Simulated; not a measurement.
A set of 12 reactions (ligand exchange), with CCSD(T)/CBS values in kJ/mol:

```
                                                                         reaction      ΔE
`[SiH3]C1(Cl)C=C1` + `O[SiH](Br)O[SiH3]` → `[SiH3]O[SiH](Br)O[SiH3]` + `ClC1C=C1`  -108.2
                    `C[N](C)[GeH3]` + `C=C[SiH2]S` → `C=C[SiH2][S][GeH3]` + `CNC`   -52.9
                      `O[Si](F)(F)F` + `CC(C)(C)N` → `CC(C)(C)N[Si](F)(F)F` + H₂O    34.6
                        `BBC(C)=O` + `S[CH2][GeH3]` → `BS[CH2][GeH3]` + `BC(C)=O`  -111.9
                                 `OBO[SiH2][SiH3]` + HI → `[SiH3][SiH2]I` + `OBO`   -10.2
                        `[SiH3]CCBr` + `F[SiH](F)S` → `F[SiH](F)S[SiH3]` + `CCBr`   -71.3
   `C=C[SiH2][SiH2]O` + `[NH2][GeH2][OH]` → `O[SiH2][NH][GeH2][OH]` + `C=C[SiH3]`   -97.0
                            `O[SiH2]N[SiH](O)O` + H–F → `O[SiH2]N[SiH](O)F` + H₂O   -40.0
                        `[OH][GeH2][I]` + `N[SiH3]` → `[OH][GeH2][NH][SiH3]` + HI    58.8
              `[SH][Sn]([Cl])([Cl])[Cl]` + HCl → `[Cl][Sn]([Cl])([Cl])[Cl]` + H₂S   -15.9
                          `B[C](F)(Cl)[GeH3]` + `CSS` → `CS[S][GeH3]` + `BC(F)Cl`   -68.2
              `[OH][GeH2][SiH2]S` + `O[SiH3]` → `[OH][GeH2][O][SiH3]` + `[SiH3]S`   -42.8
```

Calculated with an electronic-structure code (gas phase, PBE0-D4/def2-TZVP geometries, no zero-point term in ΔE). CCSD(T)/CBS is the MP2 limit (def2-TZVPP, def2-QZVPP) plus CCSD(T) − MP2 in def2-TZVPP, frozen cores. This one scheme is used for every species. Functionals use def2-TZVPP. B3LYP here is the variant with VWN-RPA as its local correlation; programs differ in this. def2 core potentials past Kr. For Br, Ge, I, Sn outer-core shells are correlated without core-valence functions, which leaves a few kJ/mol of doubt a bond. Scalar relativity is left out up to krypton. Each species was taken in one conformer, which may not be the lowest. Close contacts that the SMILES don't draw, and that count in the energies: O···B 1.75 Å in `BC(C)=O`; Cl···B 2.11 Å in `B[C](F)(Cl)[GeH3]`; Cl···B 2.15 Å in `BC(F)Cl`.

**Question.** Give the mean, mean absolute and largest difference (level minus CCSD(T)/CBS, kJ/mol) for: r2SCAN-D4, PBE0-D4, B3LYP-D4, ωB97X-V, B2PLYP, PBE0, B3LYP, HF/def2-TZVPP, MP2/def2-TZVPP, SCS-MP2/def2-TZVPP, CCSD(T)/def2-TZVPP, MP2/def2-QZVPP, HF/CBS(def2), CCSD/CBS(def2). (An estimate is asked.)

**Answer.** The calculation gave: 
```csv
level,mean,mean absolute,largest
r2SCAN-D4,1.6,3.1,7.6
PBE0-D4,2.0,6.1,14.3
B3LYP-D4,1.2,3.2,9.5
ωB97X-V,0.4,1.9,5.6
B2PLYP,0.7,3.4,8.8
PBE0,3.1,6.0,16.6
B3LYP,3.0,5.8,12.1
HF/def2-TZVPP,-2.5,14.5,31.4
MP2/def2-TZVPP,-2.2,4.0,-16.1
SCS-MP2/def2-TZVPP,-2.0,4.9,-14.8
CCSD(T)/def2-TZVPP,0.2,3.4,8.8
MP2/def2-QZVPP,-2.4,3.8,-14.1
HF/CBS(def2),-2.9,15.6,-33.1
CCSD/CBS(def2),0.0,2.1,7.4
```

The largest T1 diagnostic in the set is 0.019, for `BBC(C)=O` (customary mark 0.02).

CCSD(T)/CBS is a level of theory with its own doubt, and the functionals carry their triple-zeta basis error, so these figures describe this set and don't rank the functionals.

Wall-clock times of runs on species here (2 to 19 atoms): PBE0-D4/def2-TZVPP single point (46 runs), 0.15 to 15 s each on 2 to 5 threads, plus one NVIDIA H100 GPU for 6 of the runs; B3LYP-D4/def2-TZVPP single point (46 runs), 0.25 to 17 s each on 2 to 5 threads, plus one NVIDIA H100 GPU for 6 of the runs; CCSD(T)/def2-QZVPP single point (8 runs), 0.75 to 49 s each on 2 to 4 threads, plus one NVIDIA H100 GPU for 2 of the runs; MP2/def2-QZVPP single point (38 runs), 4.3 to 42 s each on 2 to 5 threads, plus one NVIDIA H100 GPU for 6 of the runs; PBE0-D4/def2-TZVP relaxation (46 runs), 0.6 s to 4.5 min each on 2 to 5 threads, plus one NVIDIA H100 GPU for 6 of the runs; PBE0-D4/def2-TZVP vibrational analysis (32 runs), 0.8 s to 5.1 min each on 2 to 4 threads, plus one NVIDIA H100 GPU for 2 of the runs. They ran on various AMD EPYC, Arm Neoverse and Intel Xeon processors (where recorded). Some hosts and some GPUs were shared with other jobs. The program was a development build.
